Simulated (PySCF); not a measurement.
## C6H5ClNO: g tensor and hyperfine couplings

Compound: C6H5ClNO (doublet state).
Z-matrix (Å and degrees, GFN2-xTB geometry), rows numbered from 1:
```
C 
O   1  1.3293
C   2  1.3413  1  124.66
C   3  1.4084  2  116.39  1   179.94
C   4  1.3749  3  118.63  2  -179.90
N   5  1.3291  4  123.69  3    -0.14
C   6  1.3167  5  117.26  4     0.04
Cl  7  1.7204  6  115.84  5  -179.86
C   7  1.3840  6  125.28  5     0.14
H   1  1.0705  2  114.47  3   179.82
H   1  1.0719  2  123.10  3     0.29
H   4  1.0771  3  119.42  2     0.00
H   5  1.0805  4  121.30  3   179.79
H   9  1.0762  3  122.94  2     0.10
```

The hyperfine couplings belong to this conformer and change with its torsions.

The species is `[CH2]Oc1ccnc(Cl)c1` [radical].

Method used: PySCF 2.14.0, UKS B3LYP, pcH-1 on C Cl H N O, non-relativistic, mean-field spin-orbit, GIAO. Geometry: GFN2-xTB, one conformer, isolated molecule. A GFN2-xTB geometry isn't a minimum of the functional, and hyperfine couplings can be far from their values at a DFT geometry. No stability test was run, so a lower SCF solution isn't excluded.

- g1, g2, g3: 2.00214, 2.00294, 2.00380
- g_iso: 2.00296
- Form of g: rhombic: the two nearest values differ by 48 % of g3 − g1
- ⟨S²⟩: 0.7544 (exact 0.7500)
- α and β electrons: 37, 36
- HOMO–LUMO gap, α and β orbitals: 4.50, 5.12 eV

Isotropic coupling and dipolar principal values T1 to T3, in mT; ρ(0) is the spin density at the nucleus (MHz turned into mT with g_iso):

| atom | isotope | a_iso | of which spin–orbit | T1 | T2 | T3 | Mulliken spin population | ρ(0) (bohr⁻³) |
| --- | --- | --- | --- | --- | --- | --- | --- | --- |
| C1 | 13C | 2.93 | 0.00 | -2.78 | -2.69 | 5.47 | 0.94 | 0.0730 |
| O2 | 17O | -0.46 | 0.00 | -1.65 | 0.78 | 0.87 | 0.06 | 0.0213 |
| C3 | 13C | -0.14 | 0.00 | -0.05 | -0.04 | 0.09 | -0.02 | -0.0034 |
| C4 | 13C | 0.05 | 0.00 | -0.11 | -0.07 | 0.19 | 0.03 | 0.0011 |
| C5 | 13C | -0.10 | 0.00 | -0.03 | 0.01 | 0.02 | -0.01 | -0.0025 |
| N6 | 14N | 0.06 | 0.00 | -0.07 | -0.07 | 0.14 | 0.04 | 0.0053 |
| C7 | 13C | -0.17 | 0.00 | -0.12 | 0.04 | 0.07 | -0.02 | -0.0041 |
| Cl8 | 35Cl | -0.01 | 0.00 | -0.03 | 0.01 | 0.02 | 0.00 | -0.0008 |
| C9 | 13C | 0.12 | 0.00 | -0.16 | -0.10 | 0.26 | 0.06 | 0.0031 |
| H10 | 1H | -2.27 | 0.00 | -1.31 | -0.01 | 1.31 | -0.04 | -0.0142 |
| H11 | 1H | -2.27 | 0.00 | -1.31 | 0.02 | 1.29 | -0.04 | -0.0142 |
| H12 | 1H | -0.08 | 0.00 | -0.05 | -0.02 | 0.08 | 0.00 | -0.0005 |
| H13 | 1H | 0.00 | 0.00 | -0.03 | -0.02 | 0.04 | 0.00 | 0.0000 |
| H14 | 1H | -0.14 | 0.00 | -0.08 | -0.05 | 0.13 | 0.00 | -0.0009 |

The Mulliken spin populations are largest on C1 (+0.94), O2 (+0.06) and C9 (+0.06). No atom but C1 exceeds +0.15. The angles at C1 add up to 360.0°, so it is planar; its axial dipolar tensor and the negative couplings of its protons fit spin in a p orbital normal to that plane.

Axes: g1 is normal to the molecular plane and g3 points within 2° of the C1–H10 bond.

Under fast tumbling the dipolar parts average out, and these isotropic splittings remain: 1 × 1H (H11, I = 1/2, 2 lines) with 2.27 mT, 1 × 1H (H10, I = 1/2, 2 lines) with 2.27 mT, 1 × 1H (H14, I = 1/2, 2 lines) with 0.14 mT, 1 × 1H (H12, I = 1/2, 2 lines) with 0.08 mT and 1 × 14N (N6, I = 1, 3 lines) with 0.06 mT.

H10 and H11 aren't averaged: C1 is flat or nearly so (angle sum 360°), and its turn about the short C1–O2 bond (1.33 Å) is taken as slow.

The 17O coupling of O2 (-12.9 MHz) shows only in satellite lines or after enrichment, since that isotope makes up about 0.038 % of natural oxygen.

The 13C coupling of C1 (82.1 MHz) shows only in satellite lines or after enrichment, since that isotope makes up about 1.07 % of natural carbon.

The spin density at the nucleus, in bohr⁻³, is negative for H11 (-0.0142), H10 (-0.0142) and C7 (-0.0041), for instance. A restricted open-shell determinant has no negative spin density anywhere; here it arises because α and β orbitals differ (spin polarisation).

The run took 1.7 min wall (with the writing of density and orbital grids) on Arm Neoverse V1, one thread, no GPU (shared host), and the process peaked at 0.97 GiB of memory.
